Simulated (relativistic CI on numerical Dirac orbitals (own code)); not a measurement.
Fm LXXI: q coefficients and field-shift factors

Calculated at this level of theory: Dirac-Coulomb-Breit CI, KLI orbitals optimised for each configuration, derivatives by finite differences, unscaled Slater integrals, QED left out (own radial code, finite nucleus).

CI space (outside the closed core [Ar] 3d10): 4s², 4s4p, 4p², 4s4d, 4s4f, 4d², 4p4d, 4f². Levels of other configurations are missing.

With x = (α/α₀)² − 1 an excitation energy changes as ω = ω₀ + qx; K = 2q/ω₀ is the relative enhancement. Terms are leading LS components, so labels can repeat. The field-shift factor is F = δν/δ⟨r²⟩ for the transition from the lowest level.

Lowest level 4s² ¹S0.

```
    Level  ω₀ (cm⁻¹)   q (cm⁻¹)  F (GHz/fm²)
4s4p ³P°0    1268774     407800       -28400
4s4p ³P°1    1372945     433500       -28500
  4p² ³P0    2872342     880500       -57000
4s4p ³P°2    5354306  6.539e+06       -33500
4s4p ¹P°1    5566108  6.526e+06       -33500
  4p² ³P1    6868461  6.975e+06       -62200
  4p² ¹D2    6882521  6.959e+06       -60800
 4s4d ³D1    7415910  6.702e+06       -33400
 4s4d ³D2    7488088  6.731e+06       -34400
 4s4d ³D3    8214667  7.552e+06       -33300
 4s4d ¹D2    8324023   7.56e+06       -33800
4p4d ³F°2    8747050  7.132e+06       -62000
4p4d ³D°1    8977917  7.153e+06       -62100
```

At this charge energies of transitions that change n are usually good to better than 1 %, and those within a shell (Δn = 0) to a few per cent.

(1) Which transition from the lowest level has the largest |K|?

## Answers

(1) 4s4p ³P°2 at 5354306 cm⁻¹, K = 2.44.
